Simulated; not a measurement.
The numbers below are computed, except where a source is named.
All-electron atom: neutral hydrogen in 1s1.

Code: a radial shooting solver on a logarithmic mesh with Libxc functionals. Model: Dirac Kohn-Sham, SOGGA, spin-unpolarised, spherical densities, point nucleus.

Energy parts (eV):
| part | energy |
|---|---|
| total | -12.113 |
| kinetic | 11.796 |
| electron-nucleus | -25.311 |
| Hartree | 7.777 |
| exchange-correlation | -6.375 |

Orbitals (lengths in bohr, moments of r in powers of bohr; r(max) is where P^2 peaks; r(90%) holds 90 % of the orbital's charge):
orbital,occ.,eigenvalue (eV),r(max),r(90%),<r^4>,<r>,small-component weight
1s1/2,1,-6.2151,1.047,3.00,38.60,1.658,1.15e-05

The highest occupied level is 1s1/2 at -6.215 eV. For comparison, the ionisation energy in NIST's Atomic Spectra Database is 13.598 eV (theoretical). In exact Kohn-Sham theory the highest level is minus the ionisation energy, but local and semilocal functionals leave it too shallow, through self-interaction and a potential that decays too fast; potentials with the right tail come closer.

Beside tabulated values, note that spin-unpolarised runs miss the spin-polarisation part of the exchange energy of open shells.

Timing: the run behind this took 0.03 s (wall time) on one thread (processor not recorded).
